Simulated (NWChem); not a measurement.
```json
[
 {"": "A", "SMILES": "O[Se]SC", "formula": "CH4OSSe", "geometry optimised at": "PBE-D3(BJ)/def2-SVP"},
 {"": "B", "SMILES": "[F][GeH]([F])[NH2]", "formula": "GeNH3F2", "geometry optimised at": "PBE0/def2-SVP"},
 {"": "C", "SMILES": "[NH2][In]([NH2])[OH]", "formula": "InN2H5O", "geometry optimised at": "PBE0/def2-SVP"},
 {"": "D", "SMILES": "CO[SiH2]Cl", "formula": "CH5ClOSi", "geometry optimised at": "PBE0/def2-SVP"}
]
```

Problem. Rank by dipole moment, lowest first, as NWChem gives it at r2SCAN/def2-SVP; def2 core potentials past Kr. Flexible species stand in one conformer each, which need not be the lowest.

Solution. A (0.77 D), D (1.52 D), C (2.72 D), B (2.99 D)
